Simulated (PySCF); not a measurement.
The PySCF input:
```python
from pyscf import gto, scf, cc

mol = gto.Mole()
mol.atom = '''
    C     0.142773   -0.008963    0.683594
    Cl   -0.047223    1.456210   -0.146080
    Cl   -0.053449   -1.451828   -0.182907
    H     0.854782   -0.020714    1.491206
'''
mol.basis = '3-21g'
mol.charge = 0
mol.spin = 1
mol.verbose = 5
mol.build()

mf = scf.UHF(mol)
mf.kernel()

mycc = cc.CCSD(mf)
mycc.diis_space = 3
mycc.kernel()
et = mycc.ccsd_t()
print('E(CCSD(T)) = %.10f' % (mycc.e_tot + et))
mf.analyze()
```

### Question
What is the computed total energy (CCSD(T)/3-21G (PySCF))?

### Answer
-952.9449 Eh

### Question
Predict the nuclear repulsion energy from CCSD(T)/3-21G.

### Answer
126.7951 Eh

### Question
Give the SCF-reference <S^2> at the level CCSD(T)/3-21G.

### Answer
0.764

### Question
Estimate the MP2 correlation energy that CCSD(T)/3-21G returns for this input.

### Answer
-0.1749 Eh

These values belong to the state on which the SCF converged, which isn't shown to be the lowest.
